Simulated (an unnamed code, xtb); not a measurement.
## Isomers of C2H9FSi3 in order of energy

5 gas-phase structures of C2H9FSi3, from a drawn sample of its isomers (lower ones may exist). Each was relaxed with GFN2-xTB; where two conformers were screened, the lower at r2SCAN-D4/def2-SVP is listed:

A. `C=C[Si](F)([SiH3])[SiH3]`, a singlet
B. `C=C[Si@@H]([SiH3])[SiH2]F`, a singlet
C. `C=C[SiH2][SiH2][SiH2]F`, a singlet
D. `C=C[SiH2][Si@@H](F)[SiH3]`, a singlet
E. `C=C[Si@@H](F)[SiH2][SiH3]`, a singlet

Q: Estimate their order in r2SCAN-D4/def2-SVP energy at these geometries, lowest first.

A: Calculated order at r2SCAN-D4/def2-SVP: E (0.0), A (1.8), C (4.2), B (4.4), D (6.7) kcal/mol. Less than 1 kcal/mol parts C and B, so the order within that pair means little.

Energies above the lowest of each column, in kcal/mol; the last columns are at PBE-D3(BJ)/def2-SVP geometries:

```
structure  GFN2-xTB  HF/STO-3G  r2SCAN-D4/def2-SVP  PBE-D3(BJ)/def2-SVP  CCSD(T)/def2-SVP + ΔMP2/def2-TZVPP
        E       2.6        0.0                 0.0                  0.0                                 0.0
        A       1.9        1.7                 1.8                  1.6                                 2.2
        C       0.6        3.7                 4.2                  3.2                                 2.8
        B       0.0        4.2                 4.4                  2.9                                 2.8
        D       0.7        4.8                 6.7                  4.7                                 4.4
```

CCSD(T)/def2-SVP + ΔMP2/def2-TZVPP puts E lowest; GFN2-xTB picks B. CCSD(T)/def2-SVP + ΔMP2/def2-TZVPP orders those it was run on as E (0.0), A (2.2), B (2.8), C (2.8), D (4.4) kcal/mol. Less than 1 kcal/mol parts A and B; B and C, so the order within those pairs means little. Flexible structures stand in one conformer each, not always the lowest. E keeps a small imaginary mode. ΔMP2 is the change of the MP2 energy from the smaller to the larger basis.

Over these structures GFN2-xTB departs from r2SCAN-D4/def2-SVP by 2.9 kcal/mol on average once a common shift is removed. The r2SCAN-D4/def2-SVP energy: about 8.7 s on a shared host (unnamed code).

Hardware for the timed runs behind this: 2 threads of Intel Xeon at 2.5 GHz (Skylake/Cascade Lake). The machines were shared, and the unnamed code was a development build.
